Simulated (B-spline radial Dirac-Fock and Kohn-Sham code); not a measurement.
Level of theory: independent-particle photoionisation in a Dirac-Hartree-Slater potential with a Latter tail, all multipoles, thresholds from Dirac-Fock ΔSCF; an atomic code on a B-spline grid. Kinetic energies are from the vacuum level. Open shells are spread statistically over j, without multiplet splitting. Without correlation, outer binding energies are uncertain by a few eV, most for open f shells.

Question: A free atom or ion in its tabulated ground configuration is ionised with 5820 eV photons and gives these photoelectron lines. Identify it and assign the lines.

```csv
kinetic energy (eV),relative cross section
513.0,49.2
1163.3,75.2
1411.7,100.0
3893.7,4.4
4088.9,5.7
4442.4,13.9
4749.3,14.0
4812.4,18.6
5218.2,6.0
5235.1,7.3
5343.7,1.3
5425.3,1.6
5514.4,3.6
5636.0,2.9
5649.4,3.8
5750.5,0.29
5766.1,0.57
5780.3,0.54
5782.3,0.64
```

Answer: Es³⁺, [Rn] 5f10. Binding energies are hν less the kinetic energy: 3p3/2 5307.0 eV, 3d3/2 4656.7 eV, 3d5/2 4408.3 eV, 4s 1926.3 eV, 4p1/2 1731.1 eV, 4p3/2 1377.6 eV, 4d3/2 1070.7 eV, 4d5/2 1007.6 eV, 4f5/2 601.8 eV, 4f7/2 584.9 eV, 5s 476.3 eV, 5p1/2 394.7 eV, 5p3/2 305.6 eV, 5d3/2 184.0 eV, 5d5/2 170.6 eV, 6p1/2 69.49 eV, 6p3/2 53.94 eV, 5f5/2 39.67 eV, 5f7/2 37.70 eV.

Question: A free atom or ion in its tabulated ground configuration is ionised with 754 eV photons and gives these photoelectron lines. Identify it and assign the lines.

```csv
kinetic energy (eV),relative cross section
41.60,10.3
142.1,9.2
293.9,39.9
441.6,31.3
463.9,55.6
573.2,3.0
609.6,1.9
636.3,75.3
640.3,100.0
640.7,8.6
680.1,0.55
682.4,0.94
```

Answer: Bh⁶⁺, [Rn] 5f14 6d1. Binding energies are hν less the kinetic energy: 5s 712.4 eV, 5p1/2 611.9 eV, 5p3/2 460.1 eV, 5d3/2 312.4 eV, 5d5/2 290.1 eV, 6s 180.8 eV, 6p1/2 144.4 eV, 5f5/2 117.7 eV, 5f7/2 113.7 eV, 6p3/2 113.3 eV, 6d3/2 73.93 eV, 6d5/2 71.60 eV.

Question: A free atom or ion in its tabulated ground configuration is ionised with 2630 eV photons and gives these photoelectron lines. Identify it and assign the lines.

```
kinetic energy (eV)  relative cross section
             1032.4                    26.4
             1206.7                    36.6
             1311.1                    73.9
             1611.2                    70.6
             1633.1                   100.0
             2285.5                     7.0
             2352.9                     8.2
             2375.4                    15.9
             2487.6                    10.9
             2491.5                    15.4
             2568.2                     1.3
             2588.4                     1.2
             2591.5                     2.2
```

Answer: Nd²⁺, [Xe] 4f4. Binding energies are hν less the kinetic energy: 3s 1597.6 eV, 3p1/2 1423.3 eV, 3p3/2 1318.9 eV, 3d3/2 1018.8 eV, 3d5/2 996.9 eV, 4s 344.5 eV, 4p1/2 277.1 eV, 4p3/2 254.6 eV, 4d3/2 142.4 eV, 4d5/2 138.5 eV, 5s 61.83 eV, 5p1/2 41.61 eV, 5p3/2 38.51 eV.

Question: A free atom or ion in its tabulated ground configuration is ionised with Cr Kα (5414.7 eV) photons and gives these photoelectron lines. Identify it and assign the lines.

```csv
kinetic energy (eV),relative cross section
4662.9,100.0
4777.4,28.8
4785.8,54.2
5285.4,14.4
5320.0,3.7
5321.1,6.9
5367.9,0.046
5368.0,0.067
```

Answer: Cr³⁺, [Ar] 3d3. Binding energies are hν less the kinetic energy: 2s 751.8 eV, 2p1/2 637.3 eV, 2p3/2 628.9 eV, 3s 129.3 eV, 3p1/2 94.67 eV, 3p3/2 93.61 eV, 3d3/2 46.83 eV, 3d5/2 46.73 eV.

Values without a named source are computed, but for edge energies of neutral atoms, which are taken from tables.

Time and hardware: of two of the runs behind this, the shorter took 7.4 s of wall time and the longer 11 s, on one thread of AMD EPYC 7R43 (Zen 3) or Intel Xeon Platinum 8375C (Ice Lake). The hosts were shared with other jobs, which can slow a run.
